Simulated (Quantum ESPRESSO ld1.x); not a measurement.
Q: Charge is removed step by step from the 5s1/2 level of Ce3+, starting from [Xe] 4f1. Method: Dirac Kohn-Sham, PBE, spin-unpolarised, spherical densities, point nucleus; open shells fill j = l - 1/2 first; computed with ld1.x of Quantum ESPRESSO 7.5. At the starting occupation the eigenvalue is -63.591 eV. Estimate the energy to remove one whole electron from this level, the eigenvalue at the end, and how far E(n) bends from a straight line.

A: Delta-SCF 70.431 eV; final eigenvalue -77.367 eV; the deviation from the straight line is -1.722 eV at 0.5 electron removed, the largest on the grid computed. Slater's transition state (half an electron removed) gives 70.407 eV. Integrating minus the eigenvalue over the occupation (Janak's theorem) gives 70.431 eV. The mean slope of the eigenvalue, de/dn, is 13.8 eV per electron.

Timing: 5 timed runs behind this needed 0.78 to 1.4 s of wall time each (median 1.2 s), on one thread (processor not recorded).
